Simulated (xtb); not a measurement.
xtb input (GFN2-xTB):

```bash
xtb mol.xyz --gfn 2 --sp --chrg -1 --uhf 0
```
mol.xyz:
```
9

C      1.58127501    -0.59400284    -0.55015376
C      0.84204229     0.27288941     0.17360442
C     -0.57247051     0.59247619    -0.21688990
O     -1.52558098    -0.31873362     0.40883161
H      2.55341308    -0.76711291    -0.03601969
H      1.14172926     0.73889377     1.13210057
H     -0.66889557     0.50859802    -1.30628459
H     -0.89138258     1.59414008     0.09864707
H     -1.03529703    -1.15282642     0.40153930
```

Output:

```
           -------------------------------------------------
          |                Calculation Setup                |
           -------------------------------------------------

           -------------------------------------------------
          |                 G F N 2 - x T B                 |
           -------------------------------------------------

        Reference                      10.1021/acs.jctc.8b01176
      * Hamiltonian:
        H0-scaling (s, p, d)           1.850000    2.230000    2.230000
        zeta-weighting                 0.500000
      * Dispersion:
        s8                             2.700000
        a1                             0.520000
        a2                             5.000000
        s9                             5.000000
      * Repulsion:
        kExp                           1.500000    1.000000
        rExp                           1.000000
      * Coulomb:
        alpha                          2.000000
        third order                    shell-resolved
        anisotropic                    true
        a3                             3.000000
        a5                             4.000000
        cn-shift                       1.200000
        cn-exp                         4.000000
        max-rad                        5.000000

          ...................................................
          :                      SETUP                      :
          :.................................................:
          :  # basis functions                  21          :
          :  # atomic orbitals                  21          :
          :  # shells                           13          :
          :  # electrons                        24          :
          :  max. iterations                   250          :
          :  Hamiltonian                  GFN2-xTB          :
          :  restarted?                      false          :
          :  GBSA solvation                  false          :
          :  PC potential                    false          :
          :  electronic temp.          300.0000000     K    :
          :  accuracy                    1.0000000          :
          :  -> integral cutoff          0.2500000E+02      :
          :  -> integral neglect         0.1000000E-07      :
          :  -> SCF convergence          0.1000000E-05 Eh   :
          :  -> wf. convergence          0.1000000E-03 e    :
          :  Broyden damping             0.4000000          :
          :  net charge                         -1          :
          :  unpaired electrons                  0          :
          ...................................................

 iter      E             dE          RMSdq      gap      omega  full diag
   1    -13.1546994 -0.131547E+02  0.490E+00    3.90       0.0  T
   2    -13.1980924 -0.433930E-01  0.377E+00    3.24       1.0  T
   3    -13.2186756 -0.205831E-01  0.196E+00    3.58       1.0  T
   4    -13.2214361 -0.276058E-02  0.631E-01    3.44       1.0  T
   5    -13.2225973 -0.116115E-02  0.160E-01    3.50       1.0  T
   6    -13.2225848  0.125156E-04  0.966E-02    3.51       1.0  T
   7    -13.2226131 -0.282910E-04  0.385E-02    3.52       1.0  T
   8    -13.2226234 -0.103027E-04  0.618E-03    3.52       5.4  T
   9    -13.2226233  0.324818E-07  0.336E-03    3.52       9.9  T
  10    -13.2226234 -0.711540E-07  0.919E-04    3.52      36.3  T
  11    -13.2226234 -0.338297E-08  0.353E-04    3.52      94.5  T

   *** convergence criteria satisfied after 11 iterations ***

         #    Occupation            Energy/Eh            Energy/eV
      -------------------------------------------------------------
         1        2.0000           -0.4975512             -13.5391
       ...           ...                  ...                  ...
         6        2.0000           -0.3132082              -8.5228
         7        2.0000           -0.2654058              -7.2221
         8        2.0000           -0.2555926              -6.9550
         9        2.0000           -0.2138023              -5.8179
        10        2.0000           -0.1759541              -4.7880
        11        2.0000           -0.1160762              -3.1586
        12        2.0000           -0.0564013              -1.5348 (HOMO)
        13                          0.0729790               1.9859 (LUMO)
        14                          0.2468323               6.7166
        15                          0.3188507               8.6764
        16                          0.3374650               9.1829
        17                          0.3567488               9.7076
       ...                                ...                  ...
        21                          0.8103914              22.0519
      -------------------------------------------------------------
                  HL-Gap            0.1293804 Eh            3.5206 eV
             Fermi-level            0.0082888 Eh            0.2256 eV

 SCC (total)                   0 d,  0 h,  0 min,  0.006 sec
 SCC setup                      ...        0 min,  0.000 sec (  3.112%)
 Dispersion                     ...        0 min,  0.000 sec (  1.342%)
 classical contributions        ...        0 min,  0.000 sec (  0.621%)
 integral evaluation            ...        0 min,  0.001 sec ( 11.343%)
 iterations                     ...        0 min,  0.004 sec ( 57.037%)
 molecular gradient             ...        0 min,  0.001 sec ( 21.579%)
 printout                       ...        0 min,  0.000 sec (  4.539%)

         :::::::::::::::::::::::::::::::::::::::::::::::::::::
         ::                     SUMMARY                     ::
         :::::::::::::::::::::::::::::::::::::::::::::::::::::
         :: total energy             -13.082087546554 Eh    ::
         :: gradient norm              0.031510207897 Eh/a0 ::
         :: HOMO-LUMO gap              3.520618923188 eV    ::
         ::.................................................::
         :: SCC energy               -13.222622258876 Eh    ::
         :: -> isotropic ES            0.163963206012 Eh    ::
         :: -> anisotropic ES          0.003948380211 Eh    ::
         :: -> anisotropic XC          0.003410443745 Eh    ::
         :: -> dispersion             -0.004932311429 Eh    ::
         :: repulsion energy           0.140534712322 Eh    ::
         :: add. restraining           0.000000000000 Eh    ::
         :: total charge              -1.000000000000 e     ::
         :::::::::::::::::::::::::::::::::::::::::::::::::::::

           -------------------------------------------------
          |                Property Printout                |
           -------------------------------------------------

    * Orbital Energies and Occupations

         #    Occupation            Energy/Eh            Energy/eV
      -------------------------------------------------------------
         1        2.0000           -0.4975512             -13.5391
         2        2.0000           -0.4146652             -11.2836
         3        2.0000           -0.3730294             -10.1506
         4        2.0000           -0.3327140              -9.0536
         5        2.0000           -0.3247865              -8.8379
         6        2.0000           -0.3132082              -8.5228
         7        2.0000           -0.2654058              -7.2221
         8        2.0000           -0.2555926              -6.9550
         9        2.0000           -0.2138023              -5.8179
        10        2.0000           -0.1759541              -4.7880
        11        2.0000           -0.1160762              -3.1586
        12        2.0000           -0.0564013              -1.5348 (HOMO)
        13                          0.0729790               1.9859 (LUMO)
Note: The following floating-point exceptions are signalling: IEEE_UNDERFLOW_FLAG IEEE_DENORMAL
normal termination of xtb
        14                          0.2468323               6.7166
        15                          0.3188507               8.6764
        16                          0.3374650               9.1829
        17                          0.3567488               9.7076
        18                          0.3972822              10.8106
        19                          0.4166596              11.3379
        20                          0.5553223              15.1111
        21                          0.8103914              22.0519
      -------------------------------------------------------------
                  HL-Gap            0.1293804 Eh            3.5206 eV
             Fermi-level            0.0082888 Eh            0.2256 eV

     #   Z          covCN         q      C6AA      α(0)
     1   6 C        1.907    -0.372    43.053    10.597
     2   6 C        2.880    -0.113    30.856     9.106
     3   6 C        3.673     0.090    19.309     6.298
     4   8 O        1.648    -0.513    23.185     6.500
     5   1 H        0.921    -0.156     7.984     4.419
     6   1 H        0.922    -0.141     7.257     4.213
     7   1 H        0.924    -0.025     3.536     2.941
     8   1 H        0.924    -0.039     3.839     3.064
     9   1 H        0.805     0.269     0.820     1.423

 Mol. C6AA /au·bohr⁶  :        992.922433
 Mol. C8AA /au·bohr⁸  :      21243.613078
 Mol. α(0) /au        :         48.560196

Wiberg/Mayer (AO) data.
largest (>0.10) Wiberg bond orders for each atom

 ---------------------------------------------------------------------------
     #   Z sym  total        # sym  WBO       # sym  WBO       # sym  WBO
 ---------------------------------------------------------------------------
     1   6 C    2.952 --     2 C    1.903     5 H    0.952
     2   6 C    3.870 --     1 C    1.903     3 C    1.001     6 H    0.931
     3   6 C    3.909 --     2 C    1.001     8 H    0.975     7 H    0.973
                             4 O    0.927
     4   8 O    1.905 --     3 C    0.927     9 H    0.909
     5   1 H    0.976 --     1 C    0.952
     6   1 H    0.980 --     2 C    0.931
     7   1 H    0.999 --     3 C    0.973
     8   1 H    0.998 --     3 C    0.975
     9   1 H    0.927 --     4 O    0.909
 ---------------------------------------------------------------------------

Topologies differ in total number of bonds
Writing topology from bond orders to xtbtopo.mol

molecular dipole:
                 x           y           z       tot (Debye)
 q only:       -1.394       0.068      -0.116
   full:       -1.298       0.358       0.411       3.578
molecular quadrupole (traceless):
                xx          xy          yy          xz          yz          zz
 q only:      -10.356       3.294       5.986       1.819      -1.651       4.370
  q+dip:      -10.072       3.123       6.135       4.979      -1.719       3.937
   full:       -9.892       3.705       6.580       4.672      -2.752       3.312

           -------------------------------------------------
          | TOTAL ENERGY              -13.082087546554 Eh   |
          | GRADIENT NORM               0.031510207897 Eh/α |
          | HOMO-LUMO GAP               3.520618923188 eV   |
           -------------------------------------------------

------------------------------------------------------------------------
------------------------------------------------------------------------
 total:
 SCF:
```
